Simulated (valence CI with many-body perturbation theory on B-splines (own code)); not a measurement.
## Lv42+: E2, M1 decay

Computed by configuration interaction combined with many-body perturbation theory (CI+MBPT): six valence electrons over a frozen Dirac-Fock core [Xe] 4f14, a basis of 7 s, 7 p, 8 d, 6 f, 4 g, 1 h functions for each j, with the one-electron correlation potential Σ1 (screened to all orders), the two-electron term Σ2, the three-electron term Σ3, Breit, model QED; selected single and double excitations, second order for the rest, scaled by the run's own slope (own B-spline code, finite nucleus).

No measured spectrum was set against this ion. As an estimate, large intervals hold to a few tenths of a per cent, small ones and those within an open d or f shell to about a per cent. Among the levels kept, up to 540 cm⁻¹ of a level comes from second order outside the variational space, and about a tenth of that is noise between levels of different J, which matters for small intervals. The list stops below the first excitations out of the core. Only levels of the ground parity were solved; by the run's estimate the other parity begins above the list, which can be wrong where configurations are misplaced. The start configuration was taken from a lighter ion of the sequence.

Lines 1 to 50 of 93 in falling wavelength, among levels below 1142400 cm⁻¹, chosen from the decays that carry over 1 % of a level's rate. Wavelengths and rates use the calculated energies. Electric multipoles are in the length gauge with retardation, E1 and E2 with the static RPA response of the core. M1 uses the relativistic operator with retardation. Weak lines are less certain than strong ones. Lines between different terms over intervals too small for the method are left out, as are lines whose strength nearly cancels. The highest levels of a list are the least certain. Branching is blank where the lifetime is uncertain.

Levels are named by their leading jj configuration (3d3/2^4 stands for four electrons in 3d with j = 3/2), which in mixed levels can hold well under half, so a name can repeat and another be missing. Letters in brackets count levels of one name in rising energy.

```tsv
λ vac (Å)	Upper	Lower	Type	A (s⁻¹)	Branch %
4890	(5d3/2^4 5d5/2^2) J=2	(5d3/2^4 5d5/2^2) J=4	E2	5.45e-03	100.0
1863	(5d3/2^4 5d5/2^2) J=0	(5d3/2^4 5d5/2^2) J=2	E2	2.65e+00	100.0
1858	(5d3/2^3 5d5/2^3) J=0	(5d3/2^3 5d5/2^3) J=1 [a]	M1	1.88e+03	
1167	(5d3/2^3 5d5/2^3) J=4 [b]	(5d3/2^3 5d5/2^3) J=4 [a]	M1	6.68e+02	2.9
1121	(5d3/2^3 5d5/2^3) J=2 [b]	(5d3/2^3 5d5/2^3) J=3 [a]	M1	1.29e+03	1.4
330.8	(5d3/2^2 5d5/2^4) J=2 [a]	(5d3/2^3 5d5/2^3) J=1 [b]	M1	4.80e+04	1.9
324.5	(5d3/2^3 5d5/2^3) J=1 [a]	(5d3/2^4 5d5/2^2) J=0	M1	1.93e+05	13.3
324.0	(5d3/2^2 5d5/2^4) J=0 [a]	(5d3/2^3 5d5/2^3) J=1 [b]	M1	1.02e+05	3.6
316.9	(5d3/2^2 5d5/2^4) J=4 [a]	(5d3/2^3 5d5/2^3) J=4 [b]	M1	4.04e+04	2.1
313.7	(5d3/2^2 5d5/2^4) J=3 [a]	(5d3/2^3 5d5/2^3) J=3 [c]	M1	3.24e+04	1.7
313.7	(5d3/2^2 5d5/2^4) J=3 [a]	(5d3/2^3 5d5/2^3) J=2 [b]	M1	6.36e+04	3.4
303.8	(5d3/2^2 5d5/2^4) J=5	(5d3/2^3 5d5/2^3) J=4 [b]	M1	1.78e+05	15.2
296.8	(5d3/2^2 5d5/2^4) J=2 [a]	(5d3/2^3 5d5/2^3) J=3 [b]	M1	2.68e+04	1.1
291.0	(5d3/2^2 5d5/2^4) J=1	(5d3/2^3 5d5/2^3) J=2 [b]	M1	2.43e+05	15.2
290.8	(5d3/2^2 5d5/2^4) J=3 [b]	(5d3/2^3 5d5/2^3) J=2 [b]	M1	4.80e+04	3.7
289.9	(5d3/2^2 5d5/2^4) J=3 [b]	(5d3/2^3 5d5/2^3) J=4 [b]	M1	2.83e+05	21.8
286.7	(5d3/2^3 5d5/2^3) J=3 [a]	(5d3/2^4 5d5/2^2) J=2	M1	3.48e+05	28.0
285.9	(5d3/2^2 5d5/2^4) J=1	(5d3/2^3 5d5/2^3) J=1 [b]	M1	2.42e+05	15.1
281.6	(5d3/2^2 5d5/2^4) J=4 [a]	(5d3/2^3 5d5/2^3) J=3 [b]	M1	8.00e+04	4.1
281.5	(5d3/2^2 5d5/2^4) J=4 [b]	(5d3/2^3 5d5/2^3) J=3 [c]	M1	4.57e+04	4.9
280.6	(5d3/2^2 5d5/2^4) J=4 [b]	(5d3/2^3 5d5/2^3) J=4 [b]	M1	1.27e+04	1.4
280.1	(5d3/2^2 5d5/2^4) J=2 [b]	(5d3/2^3 5d5/2^3) J=2 [b]	M1	3.11e+04	2.9
278.2	(5d3/2^2 5d5/2^4) J=3 [a]	(5d3/2^3 5d5/2^3) J=3 [b]	M1	1.07e+05	5.8
276.3	(5d3/2^3 5d5/2^3) J=1 [a]	(5d3/2^4 5d5/2^2) J=2	M1	1.26e+06	86.7
275.4	(5d3/2^2 5d5/2^4) J=2 [b]	(5d3/2^3 5d5/2^3) J=1 [b]	M1	1.62e+04	1.5
274.4	(5d3/2^2 5d5/2^4) J=3 [a]	(5d3/2^3 5d5/2^3) J=2 [a]	M1	2.58e+05	13.8
273.3	(5d3/2^2 5d5/2^4) J=1	(5d3/2^3 5d5/2^3) J=0	M1	3.06e+05	19.2
270.8	(5d3/2^3 5d5/2^3) J=3 [a]	(5d3/2^4 5d5/2^2) J=4	M1	8.93e+05	71.8
269.1	(5d3/2^3 5d5/2^3) J=4 [a]	(5d3/2^4 5d5/2^2) J=4	M1	1.09e+06	99.9
268.6	(5d3/2^2 5d5/2^4) J=2 [a]	(5d3/2^3 5d5/2^3) J=1 [a]	M1	5.94e+05	23.6
265.1	(5d3/2^2 5d5/2^4) J=4 [a]	(5d3/2^3 5d5/2^3) J=5	M1	2.66e+05	13.7
264.4	(5d3/2^3 5d5/2^3) J=1 [b]	(5d3/2^4 5d5/2^2) J=0	M1	5.02e+05	93.2
264.1	(5d3/2^2 5d5/2^4) J=0 [a]	(5d3/2^3 5d5/2^3) J=1 [a]	M1	2.71e+06	96.3
260.2	(5d3/2^3 5d5/2^3) J=2 [b]	(5d3/2^4 5d5/2^2) J=0	E2	1.54e+03	1.6
260.0	(5d3/2^2 5d5/2^4) J=3 [b]	(5d3/2^3 5d5/2^3) J=3 [b]	M1	5.06e+05	39.0
259.5	(5d3/2^2 5d5/2^4) J=2 [a]	(5d3/2^3 5d5/2^3) J=3 [a]	M1	1.83e+06	72.9
257.8	(5d3/2^2 5d5/2^4) J=5	(5d3/2^3 5d5/2^3) J=6	M1	6.07e+05	51.9
257.0	(5d3/2^2 5d5/2^4) J=2 [c]	(5d3/2^3 5d5/2^3) J=3 [c]	M1	5.15e+05	30.9
256.9	(5d3/2^2 5d5/2^4) J=2 [c]	(5d3/2^3 5d5/2^3) J=2 [b]	M1	5.91e+05	35.5
256.9	(5d3/2^2 5d5/2^4) J=1	(5d3/2^3 5d5/2^3) J=2 [a]	M1	2.24e+05	14.1
256.8	(5d3/2^2 5d5/2^4) J=3 [b]	(5d3/2^3 5d5/2^3) J=2 [a]	M1	3.49e+05	26.9
255.9	(5d3/2^2 5d5/2^4) J=5	(5d3/2^3 5d5/2^3) J=5	M1	3.11e+05	26.6
254.8	(5d3/2^3 5d5/2^3) J=2 [a]	(5d3/2^4 5d5/2^2) J=2	M1	6.92e+05	99.5
253.0	(5d3/2^2 5d5/2^4) J=2 [c]	(5d3/2^3 5d5/2^3) J=1 [b]	M1	2.94e+05	17.6
252.7	(5d3/2^3 5d5/2^3) J=5	(5d3/2^4 5d5/2^2) J=4	M1	2.42e+05	98.4
252.7	(5d3/2^3 5d5/2^3) J=5	(5d3/2^4 5d5/2^2) J=4	E2	3.80e+03	1.5
252.5	(5d3/2^2 5d5/2^4) J=4 [b]	(5d3/2^3 5d5/2^3) J=3 [b]	M1	1.57e+05	16.7
251.7	(5d3/2^3 5d5/2^3) J=3 [b]	(5d3/2^4 5d5/2^2) J=2	M1	1.05e+05	25.1
251.5	(5d3/2^2 5d5/2^4) J=2 [b]	(5d3/2^3 5d5/2^3) J=3 [b]	M1	3.07e+05	29.0
250.9	(5d3/2^3 5d5/2^3) J=6	(5d3/2^4 5d5/2^2) J=4	E2	4.95e+02	100.0
```

Time and hardware: the calculation behind this took 38 min (wall time) on one thread of Intel Xeon at 2.3 GHz. The host was shared, so the time is rough.
